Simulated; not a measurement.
Values are calculated unless marked as measured or tabulated.
Species: Am. Configuration: [Rn] 5f6.5 6d0.5 7s2 (fractional occupations, a model configuration).

Code: a radial shooting solver on a logarithmic mesh with Libxc functionals. Model: Dirac Kohn-Sham, PBEsol, spin-unpolarised, spherical densities, finite nucleus; open shells are shared between the two j in proportion to 2j + 1; Fermi nuclear charge, rms radius 5.9048 fm.

Energy parts (hartree):
total: -30488.6879
kinetic: 37945.7541
electron-nucleus: -79255.3138
Hartree: 11321.5160
exchange-correlation: -500.6442

Orbitals (lengths in bohr, moments of r in powers of bohr; <r^-3> diverges for s and p1/2; r(90%) holds 90 % of the orbital's charge):
orbital     occ.  eigenvalue (hartree)  r(90%)      <r>  <r^-3>
1s1/2          2             -4595.136  0.0242  0.01302       -
2s1/2          2             -868.8951  0.0854  0.05381       -
2p1/2          2             -839.9245  0.0737  0.04334       -
2p3/2          4             -674.8552  0.0878  0.05398   39720
3s1/2          2             -221.6266   0.207   0.1403       -
3p1/2          2             -208.1729   0.199   0.1314       -
3p3/2          4             -169.8221   0.226   0.1505    9990
3d3/2          4             -148.3241   0.201   0.1295    1784
3d5/2          6             -140.6810   0.209   0.1351    1347
4s1/2          2             -57.52852   0.435   0.3040       -
4p1/2          2             -51.35736   0.437   0.3015       -
4p3/2          4             -41.19317   0.489   0.3389    2683
4d3/2          4             -31.32500   0.495   0.3342   452.9
4d5/2          6             -29.47476   0.510   0.3452   332.3
4f5/2          6             -16.48160   0.512   0.3313   83.72
4f7/2          8             -15.98606   0.519   0.3367   78.01
5s1/2          2             -12.97107   0.884   0.6269       -
5p1/2          2             -10.50510   0.923   0.6492       -
5p3/2          4              -7.99875    1.04   0.7289   658.6
5d3/2          4              -4.36872    1.18   0.8083   93.28
5d5/2          6              -3.99496    1.22   0.8362   67.31
5f5/2    2.78571              -0.17764    2.11    1.298   7.918
5f7/2    3.71429              -0.13352    2.22    1.351   7.093
6s1/2          2              -1.91329    1.97    1.384       -
6p1/2          2              -1.19218    2.23    1.546       -
6p3/2          4              -0.79347    2.63    1.806   98.30
6d3/2        0.2              -0.07378    5.23    3.226   4.830
6d5/2        0.3              -0.05583    5.77    3.529   3.043
7s1/2          2              -0.15529    5.82    3.958       -

The highest occupied level is 6d5/2 at -1.519 eV. The density falls to 0.001 e/bohr^3 at r = 5.23 bohr. The electron density at the nucleus is 7.871e+06 e/bohr^3.

Run time: the calculation behind this took 0.37 s of wall time on one thread (processor not recorded).
